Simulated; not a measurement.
Species: Sg II. Configuration: [Rn] 5f14 6d4.25 7s0.75 (fractional occupations, a model configuration). Method: Dirac Kohn-Sham, PBE, spin-unpolarised, spherical densities, point nucleus; open shells are shared between the two j in proportion to 2j + 1; computed with a radial shooting solver on a logarithmic mesh with Libxc functionals.

X-ray form factor f0, the Fourier transform of the density (f0(0) = 105):

| sin(theta)/lambda (1/angstrom) | f0 (electrons) |
|---|---|
| 0.05 | 103.744 |
| 0.1 | 100.411 |
| 0.15 | 95.903 |
| 0.2 | 90.966 |
| 0.25 | 86.009 |
| 0.3 | 81.213 |
| 0.4 | 72.409 |
| 0.5 | 64.851 |
| 0.6 | 58.520 |
| 0.8 | 48.831 |
| 1 | 41.895 |
| 1.25 | 35.522 |
| 1.5 | 30.532 |
| 2 | 22.703 |

Time and hardware: the calculation behind this needed 0.34 s of wall time on one thread (processor not recorded).
